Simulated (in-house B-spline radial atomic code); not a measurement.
Ionisation energies along the 105-electron series, configuration [Rn] 5f14 6d5, as differences of self-consistent energies. Dirac energy differences include first-order Breit, QED and recoil terms. NIST's values go from ground level to ground level; the uncertainty of those that are theory runs from under 0.1 % in few-electron ions to several per cent in heavy many-electron ones. Computed with an all-electron radial atomic-structure program (B-spline basis): Dirac-Hartree-Fock, average of the configuration, finite nuclei.

For ions that NIST doesn't list, the configuration is carried over from the isoelectronic series.

```
  ion  configuration after  ionisation energy (eV)  IE/(q+1)² (eV)  Breit and QED recoil part (eV)  tabulated value (eV)  computed minus tabulated (eV)
 Mt4+        [Rn] 5f14 6d4                   50.93          2.0372                       0.0034405                    50                           0.93
 Ds5+        [Rn] 5f14 6d4                       ?               ?                               ?                     ?                              ?
 Rg6+        [Rn] 5f14 6d4                       ?               ?                               ?                     -                              -
 Cn7+        [Rn] 5f14 6d4                  100.65          1.5726                       -0.014083                     -                              -
 Fl9+        [Rn] 5f14 6d4                  139.10           1.391                       -0.031694                     -                              -
Mc10+        [Rn] 5f14 6d4                  159.81          1.3207                       -0.042192                     -                              -
Lv11+        [Rn] 5f14 6d4                  181.48          1.2603                       -0.053818                     -                              -
Ts12+        [Rn] 5f14 6d4                  204.08          1.2076                       -0.066572                     -                              -
Og13+        [Rn] 5f14 6d4                  227.60          1.1612                        -0.08047                     -                              -
```

Fill in the row of Ds5+.

ionisation energy (eV): 66.37; IE/(q+1)² (eV): 1.8437; Breit and QED recoil part (eV): -0.0011455; tabulated value (eV): 65; computed minus tabulated (eV): 1.37.

Fill in the row of Rg6+.

ionisation energy (eV): 82.97; IE/(q+1)² (eV): 1.6932; Breit and QED recoil part (eV): -0.0070112.

Where a p, d or f electron is removed, the computed value is a mean over both j, so it misses the tabulated one by a part of the spin-orbit splitting; averaging over terms and missing correlation add to the gap, relatively most at low charge.

Timing: 18 timed runs behind this needed 1.3 to 2.8 s of wall time each (median 1.9 s), on one thread (processor not recorded).
